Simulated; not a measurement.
All-electron atom: the hassium ion Hs3+ in [Rn] 5f14 6d4 7s1. All-electron calculation, scalar-relativistic Kohn-Sham, LDA (Slater exchange, Perdew-Wang correlation), spin-polarised, spherical densities, finite nucleus; open shells are filled with parallel spins first (spin-orbit coupling, left out, can overturn this in heavy ions); Fermi nuclear charge, rms radius 5.97 fm (estimated from 0.836 A^(1/3) + 0.57 fm). Program: a radial shooting solver on a logarithmic mesh with Libxc functionals.

Normalised radial functions P(r) = r R(r), r in bohr:

```
   r/bohr * 6s down, o 6p down, + 7s down (the largest magnitude, 1.2, reaches the edge; | marks zero, & curves that meet)
 0.001165                             o+ *
 0.001367                             o+ *
 0.001591                             o+  *
 0.001853                             o+  *
 0.002157                             o + *
 0.002531                             o + *
 0.002946                             |o+ *
  0.00343                             |o+ *
 0.003993                             |o+ *
 0.004686                             |o+ *
 0.005455                             |&  *
 0.006351                             |+o*
 0.007393                             |+o*
 0.008676                             |+&
   0.0101                             +* o
  0.01176                             &  o
  0.01369                           *+|   o
  0.01594                          * +|   o
   0.0187                         * + |    o
  0.02177                        *  + |    o
  0.02534                       *   + |    o
   0.0295                       *   + |   o
  0.03462                        *  + |   o
  0.04031                          * +| o
  0.04693                             &
  0.05463                           o |+ *
  0.06411                         o   | +   *
  0.07463                       o     |  +    *
  0.08688                      o      |  +    *
   0.1011                       o     | +   *
   0.1187                          o  |+*
   0.1382                         * + |o
   0.1609                    *     +  |    o
   0.1873                  *      +   |       o
   0.2198                    *    +   |        o
   0.2558                          * +|     o
   0.2978                             |o+  *
   0.3467                       o     |    +       *
   0.4037                  o          |     +         *
   0.4737                o            |   +       *
   0.5514                    o        + *
    0.642                   *    +  o |
   0.7474        *            +       |       o
    0.877  *                 +        |                 o
    1.021  *                    +     |                      o
    1.189      *                      +                       o
    1.384            *                |     +               o
    1.624                   *         |            +   o
     1.89                        *    |           o   +
    2.201                           * |      o          +
    2.562                            *|   o           +
    3.007                             * o          +
      3.5                             *o       +
    4.075                             &    +
    4.744                             &  +
    5.567                             &+
     6.48                             &
    7.544                             &
```

6s down: eigenvalue -136.17 eV, 5 radial nodes at r = 0.0111, 0.0480, 0.125, 0.271, 0.567 bohr, <r> = 1.02 bohr, 90 % of the charge inside 1.44 bohr. 6p down: eigenvalue -77.603 eV, 4 radial nodes at r = 0.0478, 0.135, 0.304, 0.658 bohr, <r> = 1.27 bohr, 90 % of the charge inside 1.81 bohr. 7s down (empty): eigenvalue -31.900 eV, 6 radial nodes at r = 0.0111, 0.0479, 0.124, 0.269, 0.549, 1.20 bohr, <r> = 2.40 bohr, 90 % of the charge inside 3.40 bohr.

Run time: the run behind this took 2.6 s (wall time) on one thread (processor not recorded).
